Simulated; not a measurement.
The table gives one normalised radial function P(r) = r R(r) of Rn61+ in [Ar] 3d7 (r in bohr). All-electron calculation, scalar-relativistic Kohn-Sham, LDA (Slater exchange, VWN5 correlation), spin-polarised, spherical densities, finite nucleus; open shells are filled with parallel spins first (spin-orbit coupling, left out, can overturn this in heavy ions); Fermi nuclear charge, rms radius 5.6915 fm. Program: a radial shooting solver on a logarithmic mesh with Libxc functionals.

r,P
0.001676,0.4033
0.002131,0.4627
0.002688,0.5210
0.003389,0.5759
0.004309,0.6223
0.005434,0.6473
0.006853,0.6402
0.008711,0.5828
0.01099,0.4622
0.01385,0.2643
0.01761,-0.0236
0.02221,-0.3613
0.02824,-0.7111
0.03561,-0.9477
0.04491,-0.9536
0.05709,-0.6009
0.072,0.0836
0.0908,0.8899
0.1154,1.3926
0.1456,1.0993
0.1836,-0.0314
0.2334,-1.4698
0.2943,-2.1918
0.3741,-1.8292
0.4718,-0.9479
0.595,-0.2945
0.7564,-0.0466
0.954,-0.0037

Which n and l does it have? It may be an empty orbital.

Answer. n = 4, l = 0: the number of nodes gives n - l - 1 = 3, the rise at small r (about r^(l+1), flatter next to the nucleus through relativity) gives l, and the extent must fit the shell. The curve is that of 4s down; the table hardly tells the two spins apart. 4s down (empty): eigenvalue -4108.7 eV, 3 radial nodes at r = 0.0173, 0.0703, 0.183 bohr, <r> = 0.305 bohr, 90 % of the charge inside 0.431 bohr.

Time and hardware: the calculation behind this took 0.14 s of wall time on one thread (processor not recorded).
